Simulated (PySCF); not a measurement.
# `C[Se@](=O)[C@H]1C=CC1`, C5H8OSe

Geometry (Å), atoms numbered from 1 in this order:
```xyz
15

C     1.970    0.204    0.303
Se    1.293   -0.454   -1.424
O     1.263    0.857   -2.343
C    -0.614   -0.688   -0.859
C    -0.857   -1.091    0.559
C    -1.459    0.055    0.875
C    -1.325    0.638   -0.506
H     1.922   -0.581    1.049
H     3.001    0.511    0.136
H     1.374    1.064    0.598
H    -1.078   -1.293   -1.642
H    -0.622   -1.996    1.089
H    -1.907    0.448    1.768
H    -2.262    0.804   -1.035
H    -0.704    1.528   -0.601
```

Computed, not measured: TDDFT LC-wPBE/def2-SVPD circular dichroism and optical rotation, one conformer, gas phase (PySCF). Geometry: GFN2-xTB.

The molecule is flexible and this is one conformer; a measurement averages over conformers. The calculation is non-relativistic, which matters for the atoms heavier than Zn.

Stereocentres: Se2 S, C4 R.

Problem. What is the specific rotation at 633, 589.3, 546, 436, 405, 365, 355 nm?

Solution. [α] in deg dm⁻¹ (g/mL)⁻¹:
```tsv
λ (nm)	origin-invariant length gauge	modified velocity gauge	length gauge (centre of mass)	isotropic polarisability (au)
633	-28.8	-36.9	-32.4	87.2
589.3	-32.6	-42.2	-36.9	87.6
546	-37.0	-48.4	-42.2	88.1
436	-50.0	-69.6	-59.8	90.2
405	-52.6	-76.2	-64.9	91.1
365	-50.9	-82.2	-68.6	92.9
355	-48.5	-82.3	-68.2	93.5
```

Problem. And for the mirror image at 589.3 nm?

Solution. +32.6 deg dm⁻¹ (g/mL)⁻¹ (origin-invariant length gauge): the same size and the opposite sign.

Problem. What is the molar rotation [Φ] = [α]·M/100 of the geometry above at 589.3 nm?

Solution. With M = 163.09 g/mol, -53.1 deg cm² dmol⁻¹ (origin-invariant length gauge).

The first excitation lies at 5.57 eV (222 nm) with R = -11.1 × 10⁻⁴⁰ esu² cm² (velocity form).

Timing: the PySCF run behind this (15 atoms in its input) took 2.1 min of wall time on one thread of Arm Neoverse V1, with a peak memory of 0.98 GiB. The host was shared with other jobs.
